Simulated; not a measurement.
`N[SiH](Br)CF` + HCl → `N[SiH](Cl)Br` + `CF`  (ligand exchange at the Si–C bond)

Gas-phase electronic energies from the program, PBE0-D4/def2-TZVP geometries. CCSD(T)/CBS adds triple-zeta CCSD(T) − MP2 to the extrapolated MP2 energy (def2 sets, frozen cores). This one scheme is used for every species. Functionals use def2-TZVPP. B3LYP here is the variant with VWN-RPA as its local correlation; programs differ in this. For Br outer-core shells are correlated without core-valence functions, which leaves a few kJ/mol of doubt a bond. Scalar relativity is left out up to krypton. One conformer a species, not always the lowest.

(1) Is it downhill or uphill in electronic energy at CCSD(T)/CBS, and by how much? (Estimate.)

(2) What do these levels give: PBE-D4, PBE0-D4, PBE, r2SCAN, B3LYP, CCSD/CBS(def2)? (Estimate.)

Largest T1 diagnostic among the species: 0.009.

Results:

(1) The program gave: Downhill: ΔE = -1.19 eV.

(2) Computed: PBE-D4 -1.13, PBE0-D4 -1.18, PBE -1.14, r2SCAN -1.20, B3LYP -1.19, CCSD/CBS(def2) -1.20 eV.

In def2-TZVPP, CCSD(T) changes the Hartree–Fock value by +0.15 eV (the triples alone add +0.01 eV) and MP2 changes it by +0.07 eV. From PBE to PBE0 (25 % exact exchange), in def2-TZVPP and without D4, ΔE moves by −0.05 eV.

Wall-clock times of runs on species here (2 to 10 atoms): PBE-D4/def2-TZVPP single point (4 runs), 0.25 to 2.5 s each; CCSD(T)/def2-TZVPP single point (4 runs), 0.25 s to 4 min each. They ran on 2 to 4 threads of Arm Neoverse V1 or Arm Neoverse V2 (where recorded). Some hosts were shared with other jobs. The program was a development build.
